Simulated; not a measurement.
A set of 12 reactions (redistribution), with CCSD(T)/CBS values in kJ/mol:

| reaction | ΔE |
| --- | --- |
| `C=N[SiH2]O[SiH3]` + `C=[C](S)[GeH3]` → `[SiH3]O[SiH2]S` + `C=N[C](=C)[GeH3]` | -20.5 |
| `N=C[SiH](N)N` + `F[SiH3]` → `N[SiH](N)F` + `N=C[SiH3]` | -24.4 |
| `P[SiH]1CS1` + `N[SiH](O)F` → `N[SiH](F)P` + `O[SiH]1CS1` | 21.1 |
| `C#[C][GeH2][SbH2]` + `N[SiH2]CCl` → `C#[C][GeH2][CH2]Cl` + `N[SiH2][SbH2]` | 39.2 |
| `C#C[SiH](F)F` + `C[O][Ga]([SH])[O]C` → `C#C[SiH](F)OC` + `C[O][Ga]([F])[SH]` | 6.1 |
| `N[CH2][InH2]` + `NB1O[SiH]1F` → `N[CH2][InH][NH2]` + `F[SiH]1BO1` | 88.3 |
| `C[O][Sn][Cl]` + `CS[SiH](N)O` → `C[O][Sn][S]C` + `N[SiH](O)Cl` | 10.9 |
| `NB(S)Br` + `C[O][Ga]([Br])[O][SiH3]` → `NB(Br)Br` + `C[O][Ga]([SH])[O][SiH3]` | 21.7 |
| `C#[C][GeH2][SbH2]` + `C#COC[SiH3]` → `[SiH3]C[O][SbH2]` + `C#[C][GeH2][C]#C` | -45.8 |
| `[BH2][GeH2][Cl]` + `BC([SiH3])Cl` → `[SiH3][BH][GeH2][Cl]` + `BCCl` | 17.4 |
| `[CH3][SnH2][N]=C=O` + `CC[NH][AlH2]` → `O=C=[N][SnH3]` + `CC[N](C)[AlH2]` | 73.8 |
| `C[SiH](C)[SiH2]Cl` + `B[SiH2]Br` → `C[SiH](C)Br` + `B[SiH2][SiH2]Cl` | -15.3 |

Isolated molecules relaxed with PBE0-D4/def2-TZVP; ΔE leaves out vibrations. CCSD(T)/CBS is the MP2 limit (def2-TZVPP, def2-QZVPP) plus CCSD(T) − MP2 in def2-TZVPP, frozen cores. This one scheme is used for every species. Functionals use def2-TZVPP. B3LYP here is the variant with VWN-RPA as its local correlation; programs differ in this. Elements past krypton have def2 core potentials. For Br, Ga, Ge, In, Sb, Sn outer-core shells are correlated without core-valence functions, which leaves a few kJ/mol of doubt a bond. Scalar relativity is left out up to krypton. Each species was taken in one conformer, which may not be the lowest. Close contacts that the SMILES don't draw, and that count in the energies: Cl···B 2.28 Å in `B[SiH2][SiH2]Cl`.

Give the mean, mean absolute and largest difference (level minus CCSD(T)/CBS, kJ/mol) for: PBE-D4, PBE0-D4, ωB97X-V, ωB97M-V, B2PLYP, PBE, r2SCAN, B3LYP, HF/def2-TZVPP, SCS-MP2/def2-TZVPP, CCSD/def2-TZVPP, MP2/def2-QZVPP, SCS-MP2/def2-QZVPP, HF/CBS(def2). (An estimate is asked.)

Computed: 
| level | mean | mean absolute | largest |
| --- | --- | --- | --- |
| PBE-D4 | -0.9 | 7.7 | 30.6 |
| PBE0-D4 | 1.2 | 7.8 | 31.2 |
| ωB97X-V | 1.2 | 5.3 | 13.6 |
| ωB97M-V | 1.4 | 5.5 | 15.8 |
| B2PLYP | 1.8 | 3.6 | 8.5 |
| PBE | -0.5 | 8.0 | 31.4 |
| r2SCAN | 0.6 | 5.9 | 20.4 |
| B3LYP | 2.7 | 6.5 | 19.3 |
| HF/def2-TZVPP | 7.4 | 11.0 | 41.6 |
| SCS-MP2/def2-TZVPP | 0.9 | 3.2 | -7.5 |
| CCSD/def2-TZVPP | 1.1 | 3.1 | 10.7 |
| MP2/def2-QZVPP | 0.8 | 2.2 | 8.4 |
| SCS-MP2/def2-QZVPP | 1.0 | 2.8 | -9.2 |
| HF/CBS(def2) | 7.4 | 10.7 | 42.1 |

The largest T1 diagnostic in the set is 0.017, for `C[O][Sn][Cl]` (customary mark 0.02).

CCSD(T)/CBS is a level of theory with its own doubt, and the functionals carry their triple-zeta basis error, so these figures describe this set and don't rank the functionals.

Wall times of runs on species here (5 to 15 atoms): PBE-D4/def2-TZVPP single point (47 runs), 0.65 to 13 s each on 2 to 4 threads, plus one NVIDIA H100 GPU for 4 of the runs; wB97X-V/def2-TZVPP single point (47 runs), 2 to 27 s each on 2 to 4 threads, plus one NVIDIA H100 GPU for 4 of the runs; wB97M-V/def2-TZVPP single point (47 runs), 2.7 to 38 s each on 2 to 4 threads, plus one NVIDIA H100 GPU for 4 of the runs; CCSD(T)/def2-QZVPP single point (4 runs), 13 to 22 s each on 2 threads, plus one NVIDIA H100 GPU for 3 of the runs; PBE0-D4/def2-TZVP relaxation (47 runs), 2.8 s to 8.1 min each on 2 to 4 threads, plus one NVIDIA H100 GPU for 7 of the runs; PBE0-D4/def2-TZVP vibrational analysis (35 runs), 7.5 s to 6.1 min each on 2 to 4 threads, plus one NVIDIA H100 GPU for 2 of the runs. They ran on various AMD EPYC, Arm Neoverse and Intel Xeon processors (where recorded). Some hosts and some GPUs were shared, so the times are rough. The program was a development build.
